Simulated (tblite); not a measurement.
Parent: `[CH3:1][C@H:2]([SiH3:3])[SiH2:4][CH2:5][SiH3:6]` with C1–C2–Si4–C5 -179°, C2–Si4–C5–Si6 173°, C3H14Si3.

Structures optimised with GFN2-xTB, isolated species. One conformer each, not checked by frequencies here.

```tsv
coordinate of the parent	value
C1–C2	1.529 Å
C2–Si3	1.904 Å
C2–Si4	1.908 Å
Si4–C5	1.897 Å
C5–Si6	1.895 Å
C1–C2–Si3	110.5°
C1–C2–Si4	110.3°
Si3–C2–Si4	114.1°
C2–Si4–C5	110.9°
Si4–C5–Si6	115.0°
```

Problem. How does the shared frame change in `[CH3:1][C@H:2]([SiH2:3][NH2:4])[SiH2:5][CH2:6][SiH3:7]` with C1–C2–Si3–N4 166°, C2–Si3–N4–H -178° and 46°, C1–C2–Si5–C6 -62°, C2–Si5–C6–Si7 178°, C3H15NSi3? Atoms pair as C1 = C1, C2 = C2, Si3 = Si3, Si4 = Si5, C5 = C6, Si6 = Si7 (parent first).

Solution. 
```csv
parent,relative,value in the relative,change
C1–C2,C1–C2,1.528 Å,-0.001
C2–Si3,C2–Si3,1.901 Å,-0.003
C2–Si4,C2–Si5,1.905 Å,-0.003
Si4–C5,Si5–C6,1.900 Å,+0.003
C5–Si6,C6–Si7,1.895 Å,0.000
C1–C2–Si3,C1–C2–Si3,110.1°,-0.4
C1–C2–Si4,C1–C2–Si5,111.1°,+0.8
Si3–C2–Si4,Si3–C2–Si5,113.4°,-0.7
C2–Si4–C5,C2–Si5–C6,110.8°,-0.1
Si4–C5–Si6,Si5–C6–Si7,115.2°,+0.2
```

No shared bond changes by more than 0.004 Å. Bonds of the relative outside the shared frame: Si3–N4 1.723 Å. Point group C1 → C1.

Problem. How does the shared frame change in `[CH3:1][C@H:2]([SiH2:3][F:4])[SiH2:5][CH2:6][SiH3:7]` with C1–C2–Si3–F4 178°, C1–C2–Si5–C6 -57°, C2–Si5–C6–Si7 179°, C3H13FSi3? Atoms pair as C1 = C1, C2 = C2, Si3 = Si3, Si4 = Si5, C5 = C6, Si6 = Si7 (parent first).

Solution. 
```json
{"parent": "C1–C2", "relative": "C1–C2", "value in the relative": "1.530 Å", "change": "+0.001"}
{"parent": "C2–Si3", "relative": "C2–Si3", "value in the relative": "1.893 Å", "change": "-0.011"}
{"parent": "C2–Si4", "relative": "C2–Si5", "value in the relative": "1.915 Å", "change": "+0.007"}
{"parent": "Si4–C5", "relative": "Si5–C6", "value in the relative": "1.899 Å", "change": "+0.002"}
{"parent": "C5–Si6", "relative": "C6–Si7", "value in the relative": "1.896 Å", "change": "+0.001"}
{"parent": "C1–C2–Si3", "relative": "C1–C2–Si3", "value in the relative": "111.0°", "change": "+0.5"}
{"parent": "C1–C2–Si4", "relative": "C1–C2–Si5", "value in the relative": "111.8°", "change": "+1.5"}
{"parent": "Si3–C2–Si4", "relative": "Si3–C2–Si5", "value in the relative": "111.9°", "change": "-2.2"}
{"parent": "C2–Si4–C5", "relative": "C2–Si5–C6", "value in the relative": "110.4°", "change": "-0.5"}
{"parent": "Si4–C5–Si6", "relative": "Si5–C6–Si7", "value in the relative": "114.3°", "change": "-0.7"}
```

Of the parent's bonds, C2–Si3 changes most (-0.011 Å). Bonds of the relative outside the shared frame: Si3–F4 1.613 Å. Point group C1 → C1.

Problem. How does the shared frame change in `[CH3:1][C@H:2]([SiH2:3][CH:4]=[O:5])[SiH2:6][CH2:7][SiH3:8]` with C1–C2–Si3–C4 -170°, C2–Si3–C4–O5 25°, C1–C2–Si6–C7 85°, C2–Si6–C7–Si8 -61°, C4H14OSi3? Atoms pair as C1 = C1, C2 = C2, Si3 = Si3, Si4 = Si6, C5 = C7, Si6 = Si8 (parent first).

Solution. 
| parent | relative | value in the relative | change |
| --- | --- | --- | --- |
| C1–C2 | C1–C2 | 1.530 Å | +0.001 |
| C2–Si3 | C2–Si3 | 1.893 Å | -0.011 |
| C2–Si4 | C2–Si6 | 1.926 Å | +0.018 |
| Si4–C5 | Si6–C7 | 1.899 Å | +0.002 |
| C5–Si6 | C7–Si8 | 1.896 Å | +0.001 |
| C1–C2–Si3 | C1–C2–Si3 | 110.9° | +0.4 |
| C1–C2–Si4 | C1–C2–Si6 | 111.5° | +1.2 |
| Si3–C2–Si4 | Si3–C2–Si6 | 114.9° | +0.8 |
| C2–Si4–C5 | C2–Si6–C7 | 113.3° | +2.4 |
| Si4–C5–Si6 | Si6–C7–Si8 | 117.6° | +2.6 |

Of the parent's bonds, C2–Si4 changes most (+0.018 Å). Bonds of the relative outside the shared frame: Si3–C4 1.915, C4=O5 1.206 Å. Point group C1 → C1.

Problem. How does the shared frame change in `[CH2:1]=[N:2][SiH2:3][C@@H:4]([CH3:5])[SiH2:6][CH2:7][SiH3:8]` with C1–N2–Si3–C4 115°, N2–Si3–C4–C5 -83°, Si3–C4–Si6–C7 51°, C4–Si6–C7–Si8 58°, C4H15NSi3? Atoms pair as C1 = C5, C2 = C4, Si3 = Si3, Si4 = Si6, C5 = C7, Si6 = Si8 (parent first).

Solution. 
```tsv
parent	relative	value in the relative	change
C1–C2	C5–C4	1.528 Å	-0.001
C2–Si3	C4–Si3	1.905 Å	+0.001
C2–Si4	C4–Si6	1.904 Å	-0.004
Si4–C5	Si6–C7	1.897 Å	0.000
C5–Si6	C7–Si8	1.895 Å	0.000
C1–C2–Si3	C5–C4–Si3	111.3°	+0.8
C1–C2–Si4	C5–C4–Si6	110.1°	-0.2
Si3–C2–Si4	Si3–C4–Si6	113.9°	-0.2
C2–Si4–C5	C4–Si6–C7	111.2°	+0.3
Si4–C5–Si6	Si6–C7–Si8	115.9°	+0.9
```

Of the parent's bonds, C2–Si4 changes most (-0.004 Å). Bonds of the relative outside the shared frame: C1=N2 1.246, N2–Si3 1.723 Å. Point group C1 → C1.

All values are computed, not measured.

Time and hardware: 5 timed runs behind this (GFN2-xTB geometry optimisation; inputs of 20 to 23 atoms) needed 2.5 to 5 s of wall time each (median 3.7 s), on one thread of Arm Neoverse N1. The hosts were shared with other jobs.
